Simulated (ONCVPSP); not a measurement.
Plane-wave convergence, ONCV potential for Mn (Z = 25)

* Element: manganese
* Generator: ONCVPSP 4.0.1
* Type: optimised norm-conserving Vanderbilt (ONCV)
* Functional: Wu-Cohen
* Relativity: non-relativistic
* Frozen core: [Ne]
* Valence charge: 15
* Reference configuration: 3s2 3p6 3d5.5 4s1.5
* Partial waves: 3s+4s: rc 1.30 bohr, ncon 4, nbas 7, qcut 9.1 1/bohr, 2 projectors; 3p: rc 1.20 bohr, ncon 4, nbas 8, qcut 14 1/bohr, 1 projector; 3d: rc 1.45 bohr, ncon 4, nbas 9, qcut 11.4 1/bohr, 2 projectors, debl 2.1 Ha
* Local potential: polynomial inside 1.20 bohr (lpopt 5, dvloc0 -1 Ha)
* Core correction: Teter function, fcfact 4, rcfact 1.55

**Question.** For each optimised wave give the share of its norm inside rc, the residual kinetic energy above qcut (Ha) and the cutoffs (Ha) for errors of 10, 1, 0.1 and 0.01 mHa per electron.

**Answer.**

```tsv
wave	norm inside rc	residual KE	10 mHa	1 mHa	0.1 mHa	0.01 mHa
3s	0.904	8.2e-06	22.8	30.4	36.1	41.4
4s	0.031	4.0e-06	7.5	25.1	33.0	39.1
3p	0.807	1.2e-08	22.3	28.2	51.0	64.9
3d	0.690	1.2e-06	39.5	47.7	54.1	59.2
d projector 2	0.086	2.2e-06	38.8	48.4	55.6	61.6
```

The occupied waves need 48 Ha and 54 Ha for 1 and 0.1 mHa. 1 of 4 tests not solved or not reliable.

The ONCVPSP run behind this took 2.7 s of wall time on one thread (processor not recorded).
